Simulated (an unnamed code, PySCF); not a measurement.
C₂H₅ClO₂Si, SMILES C=C(Cl)[SiH](O)O. Atoms are numbered in the order given.

```xyz
11

C     -1.9852    -0.0401     0.1740
C     -0.7261     0.2387    -0.1723
Cl    -0.3203     1.8103    -0.8902
Si     0.7586    -0.9036     0.0312
O      1.9867     0.0074     0.6804
O      0.3740    -2.1589     1.0423
H     -2.8113     0.6633     0.0356
H     -2.2039    -1.0166     0.6162
H      1.1272    -1.5250    -1.2589
H      1.9108     0.9587     0.5280
H      0.3188    -1.9532     1.9836
```

Geometry optimised at B3LYP-D3(BJ)/def2-SVP. This is a generated structure with no PubChem entry under its InChIKey; it may be hypothetical. The values are those of a single conformer.

Two levels are set side by side: PBE-D3(BJ)/def2-SVP (unnamed code) and B3LYP-D3(BJ)/def2-SVP (unnamed code). Each level has its own optimised geometry; the coordinates shown are those of the second. Frequencies come from the Hessian of PySCF at each geometry. Differences are taken from unrounded values.

```csv
quantity,B3LYP-D3(BJ)
mean bond length (Å),1.391
bond C1–C2 (Å),1.335
bond C2–Cl3 (Å),1.775
bond C2–Si4 (Å),1.884
bond Si4–O5 (Å),1.661
bond Si4–O6 (Å),1.657
bond C1–H7 (Å),1.094
bond C1–H8 (Å),1.094
bond Si4–H9 (Å),1.479
bond O5–H10 (Å),0.966
bond O6–H11 (Å),0.965
highest harmonic wavenumber (cm⁻¹),3867
mean harmonic wavenumber (cm⁻¹),1147
zero-point energy (kcal/mol),44.28
```

Q: What does PBE-D3(BJ) give, and how far is it from B3LYP-D3(BJ)? (Estimate from the structure and the level; the computed values follow.)

A: 
```tsv
quantity	PBE-D3(BJ)	PBE-D3(BJ) minus B3LYP-D3(BJ)
mean bond length (Å)	1.400	0.009
bond C1–C2 (Å)	1.345	0.009
bond C2–Cl3 (Å)	1.772	-0.003
bond C2–Si4 (Å)	1.894	0.009
bond Si4–O5 (Å)	1.674	0.013
bond Si4–O6 (Å)	1.671	0.014
bond C1–H7 (Å)	1.102	0.008
bond C1–H8 (Å)	1.102	0.008
bond Si4–H9 (Å)	1.493	0.014
bond O5–H10 (Å)	0.976	0.010
bond O6–H11 (Å)	0.974	0.009
highest harmonic wavenumber (cm⁻¹)	3754	-113
mean harmonic wavenumber (cm⁻¹)	1115	-32
zero-point energy (kcal/mol)	43.05	-1.23
```

GGA bonds tend to be longer and softer than those of functionals with exact exchange. Differences between two approximate levels are no errors against the true value.
